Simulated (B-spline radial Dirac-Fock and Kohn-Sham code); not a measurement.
The L3-M45M45 Auger spectrum of Ds⁷³⁺

System: the Ds⁷³⁺ ion, [Kr] 4d1 (predicted ground configuration).

Calculated with a radial B-spline solver, using relaxed Dirac-Fock hole states (ΔSCF) with Breit and QED corrections and a finite nucleus. The two-hole levels come from diagonalising the Coulomb interaction among the jj configurations; intensities are independent-particle Coulomb rates. Kinetic energies are from the vacuum level. Electron correlation is not included. Open outer shells are spectators and are not coupled to the holes.

```
kinetic energy (eV)  J  leading jj holes (weight)  leading LS term (weight)
             8765.9  0                M4M4 (1.00)                ³P0 (0.57)
             8805.0  2                M4M4 (1.00)                ³F2 (0.65)
             9220.3  4                M4M5 (1.00)                ¹G4 (0.82)
             9221.4  1                M4M5 (1.00)                ³P1 (1.00)
             9228.9  2                M4M5 (1.00)                ³P2 (0.51)
             9245.0  3                M4M5 (1.00)                ³F3 (1.00)
             9622.2  0                M5M5 (1.00)                ¹S0 (0.57)
             9656.2  2                M5M5 (1.00)                ¹D2 (0.48)
             9670.0  4                M5M5 (1.00)                ³F4 (0.82)
```

The intensity is shared as follows: 9220.3 eV 47.2 %, 9670.0 eV 26.1 %, 9245.0 eV 8.2 %, 9656.2 eV 7.5 %, 9228.9 eV 6.1 %, 8805.0 eV 2.6 %, 9622.2 eV 1.4 %, 8765.9 eV 0.5 %, 9221.4 eV 0.3 %.

The strongest line, by its leading LS label ¹G4, lies at 9220.3 eV. The mean weight of the leading component is 1.00 in jj and 0.71 in LS coupling, so jj labels describe these levels better.
